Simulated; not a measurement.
The arsenic ion As+, 32 electrons, occupied as [Ar] 3d10 4s2 4p1 4d1 (not the ground configuration). Method: scalar-relativistic Kohn-Sham, PBE, spin-polarised, spherical densities, finite nucleus; open shells are filled with parallel spins first; Fermi nuclear charge, rms radius 4.0968 fm; computed with a radial shooting solver on a logarithmic mesh with Libxc functionals.

Local quantities along the radius. ELF = 1/(1 + alpha^2) is the electron localisation function; alpha = (tau - tau_W)/tau_unif compares the Pauli kinetic energy density with that of the uniform gas (summed over spins); r v_xc is r times the local exchange-correlation potential of spin up (hartree bohr); 4 pi r^2 rho is in e/bohr; s = |grad rho|/(2 (3 pi^2)^(1/3) rho^(4/3)) is the reduced gradient. tau is taken from the large components.

r (bohr)    ELF    alpha    r v_xc  4 pi r^2 rho       s
0.002043  1.000  0.01867  -0.09857         1.349  0.5199
0.002725  1.000  0.01922   -0.1155         2.256  0.4904
0.003664  1.000  0.02042   -0.1387         3.766  0.4716
0.004926  0.999  0.02253   -0.1688         6.154  0.4631
0.00657   0.999  0.02593   -0.2055         9.657  0.4639
0.008833  0.999  0.03173   -0.2516         14.78  0.4745
0.01178   0.998  0.04152   -0.3041         21.29  0.4958
0.01584   0.996  0.06030   -0.3638         29.00  0.5317
0.0213    0.990  0.09935   -0.4245         36.17  0.5855
0.0284    0.966   0.1872   -0.4767         40.31  0.6573
0.03819   0.851   0.4185   -0.5141         39.73  0.7381
0.05134   0.514   0.9716   -0.5323         35.43  0.7492
0.06848   0.294    1.549   -0.5451         33.00  0.5549
0.09207   0.427    1.158   -0.6441         37.69  0.3136
0.1238    0.719   0.6247   -0.8007         46.10  0.3254
0.1651    0.790   0.5148   -0.8807         46.01  0.4834
0.222     0.533   0.9368   -0.8501         33.84  0.6532
0.2961    0.235    1.804   -0.7875         24.72  0.4556
0.398     0.511   0.9783   -0.9950         28.07  0.2097
0.5351    0.764   0.5551    -1.157         30.33  0.3608
0.7138    0.723   0.6194    -1.122         21.29  0.6085
0.9596    0.419    1.178   -0.9366         9.728  0.9088
1.29      0.194    2.038   -0.7830         4.128  0.9362
1.721     0.396    1.235   -0.8209         2.483  0.8065
2.314     0.513   0.9751   -0.8178         1.455   1.072
3.111     0.200    2.003   -0.7058        0.6586   1.453
4.149     0.077    3.454   -0.6086        0.2922   1.661
5.578     0.041    4.847   -0.4965        0.1215   2.344
7.439     0.012    8.943   -0.4224       0.03426   4.442
10        0.001    29.38   -0.3105      0.004220   11.76
13.45     0.000    215.8   -0.1230     0.0001575   45.34

On this mesh the ELF has minima near r = 0.068, 0.30, 1.3 bohr, which separate the shells, and maxima near 0.0018 (1.00), 0.17 (0.79), 0.62 (0.77), 2.0 (0.53).

Cost: the run behind this took 0.19 s on one thread of Arm Neoverse V2. The host was shared with other jobs, which can slow a run.
